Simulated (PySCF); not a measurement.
**Electronic absorption of Ti(C5H4Me)(OMe)3**

Compound: Ti(C5H4Me)(OMe)3, C9H16O3Ti (singlet state).
SMILES: `C[O][Ti+]1234([O]C)([O]C)<-[cH]5[cH]->1[cH]->2[c-]->3(C)[cH]->45`

Method: TDDFT PBE0/def2-SVPD, vertical, gas phase, core orbitals frozen in the response in PySCF. Isolated species at its PBE0-D3(BJ)/def2-SVP geometry, gas phase. The geometry optimisation had not met its thresholds, so the values belong to a structure short of the stationary point.

```json
{"state": "S1", "E (eV)": "4.57", "E (hartree)": "0.1680", "f": "0.0082", "|μ| (D)": "0.69", "main configurations (H = HOMO, L = LUMO)": "H→L (82%), H→L+1 (11%)"}
{"state": "S2", "E (eV)": "4.67", "E (hartree)": "0.1718", "f": "0.0053", "|μ| (D)": "0.54", "main configurations (H = HOMO, L = LUMO)": "H-1→L (88%)"}
{"state": "S3", "E (eV)": "4.77", "E (hartree)": "0.1752", "f": "0.0010", "|μ| (D)": "0.24", "main configurations (H = HOMO, L = LUMO)": "H→L+2 (42%), H→L+1 (31%), H-1→L+1 (13%)"}
{"state": "S4", "E (eV)": "4.84", "E (hartree)": "0.1777", "f": "0.014", "|μ| (D)": "0.88", "main configurations (H = HOMO, L = LUMO)": "H→L+1 (41%), H→L+2 (38%), H→L (13%)"}
{"state": "S5", "E (eV)": "4.91", "E (hartree)": "0.1804", "f": "0.0023", "|μ| (D)": "0.35", "main configurations (H = HOMO, L = LUMO)": "H-2→L (63%), H-1→L+1 (20%)"}
{"state": "S6", "E (eV)": "4.95", "E (hartree)": "0.1820", "f": "0.013", "|μ| (D)": "0.82", "main configurations (H = HOMO, L = LUMO)": "H-1→L+1 (34%), H-2→L (24%), H-1→L+2 (14%)"}
{"state": "S7", "E (eV)": "5.09", "E (hartree)": "0.1871", "f": "0.023", "|μ| (D)": "1.09", "main configurations (H = HOMO, L = LUMO)": "H-1→L+2 (54%), H-1→L+1 (21%), H-2→L+2 (12%)"}
{"state": "S8", "E (eV)": "5.30", "E (hartree)": "0.1947", "f": "0.030", "|μ| (D)": "1.22", "main configurations (H = HOMO, L = LUMO)": "H-2→L+1 (52%), H-2→L+2 (24%)"}
{"state": "S9", "E (eV)": "5.37", "E (hartree)": "0.1973", "f": "0.032", "|μ| (D)": "1.25", "main configurations (H = HOMO, L = LUMO)": "H-2→L+2 (47%), H-2→L+1 (23%), H-1→L+2 (12%)"}
{"state": "S10", "E (eV)": "5.45", "E (hartree)": "0.2003", "f": "0.0002", "|μ| (D)": "0.10", "main configurations (H = HOMO, L = LUMO)": "H-3→L (97%)"}
{"state": "S11", "E (eV)": "5.57", "E (hartree)": "0.2046", "f": "0.0046", "|μ| (D)": "0.47", "main configurations (H = HOMO, L = LUMO)": "H-4→L (86%), H-5→L (9%)"}
{"state": "S12", "E (eV)": "5.71", "E (hartree)": "0.2100", "f": "0.0028", "|μ| (D)": "0.36", "main configurations (H = HOMO, L = LUMO)": "H-3→L+1 (42%), H-4→L+1 (18%), H→L+4 (14%)"}
{"state": "S13", "E (eV)": "5.74", "E (hartree)": "0.2109", "f": "0.0018", "|μ| (D)": "0.28", "main configurations (H = HOMO, L = LUMO)": "H→L+4 (45%), H-3→L+1 (19%), H-4→L+2 (10%)"}
{"state": "S14", "E (eV)": "5.77", "E (hartree)": "0.2119", "f": "0.0015", "|μ| (D)": "0.26", "main configurations (H = HOMO, L = LUMO)": "H-4→L+2 (34%), H-3→L+2 (28%), H→L+4 (20%)"}
{"state": "S15", "E (eV)": "5.79", "E (hartree)": "0.2129", "f": "0.0053", "|μ| (D)": "0.49", "main configurations (H = HOMO, L = LUMO)": "H-3→L+2 (25%), H-4→L+1 (19%), H-5→L+2 (17%)"}
```

Triplets (Tamm–Dancoff): T1 4.28 eV, H→L (92%); T2 4.44 eV, H-1→L (61%), H→L+2 (16%), H→L+1 (14%); T3 4.47 eV, H-1→L+2 (42%), H→L+2 (26%), H-1→L+1 (18%); T4 4.51 eV, H-1→L (30%), H-1→L+1 (24%), H→L+2 (20%).

The lowest singlet comes at 271 nm (441 kJ/mol) in the ultraviolet; it is weak; its leading configuration is HOMO→LUMO (82%). The most intense listed level is S9 at 5.37 eV (231 nm, f = 0.032), 0.80 eV above S1. For S1 the Löwdin share of titanium is at most 11% in HOMO and 71% in LUMO (ligand-to-metal charge transfer by this measure); for S9 the Löwdin share of titanium is at most 6% in HOMO-2 and 62% in LUMO+2 (ligand-to-metal charge transfer by this measure). Of the 15 states listed, 5 reach f = 0.01 and 1 stays under 0.0005. The oscillator strengths of these states sum to 0.144; summed over the whole spectrum of an exact calculation they would give the number of electrons, 116 (Thomas–Reiche–Kuhn). Orbital energies (eV): HOMO-3 -7.85, HOMO-2 -7.33, HOMO-1 -7.06, HOMO -6.85, LUMO -0.75, LUMO+1 -0.57, LUMO+2 -0.55. Singlets were solved by full linear response, triplets in the Tamm–Dancoff approximation.

The TDDFT PBE0/def2-SVPD run behind this (29 atoms in its input) took 2.7 min of wall time on 2 threads of Intel Xeon 6975P-C, with a peak memory of 3.3 GiB. The host was shared, so the time is rough.
